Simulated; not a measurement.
Q: Valence configurations of the nobelium ion No2+ (all share [Rn]). All-electron calculation, scalar-relativistic Kohn-Sham, PBEsol, spin-unpolarised, spherical densities, point nucleus. Program: a radial shooting solver on a logarithmic mesh with Libxc functionals. Order these by energy: 5f12 7s2; 5f13.5 7p0.5; 5f12 7p2; 5f13.5 6d0.5; 5f13 7s1; 5f13 7p1; 5f11 6d1 7s2; 5f13 6d1; 5f12 6d1 7s1; 5f14.

A: From the lowest, in eV above it: 5f14 0.000; 5f13.5 6d0.5 4.479; 5f13.5 7p0.5 6.168; 5f13 7s1 7.225; 5f13 6d1 9.783; 5f13 7p1 13.847; 5f12 7s2 19.295; 5f12 6d1 7s1 20.989; 5f12 7p2 34.164; 5f11 6d1 7s2 37.376. NIST lists [Rn] 5f14 as the ground configuration; this level of theory agrees among the configurations tried. The energies are those of spherical spin-averaged densities, not of single terms.

Timing: 10 timed runs behind this needed 0.17 to 0.19 s of wall time each (median 0.18 s), on one thread (processor not recorded).
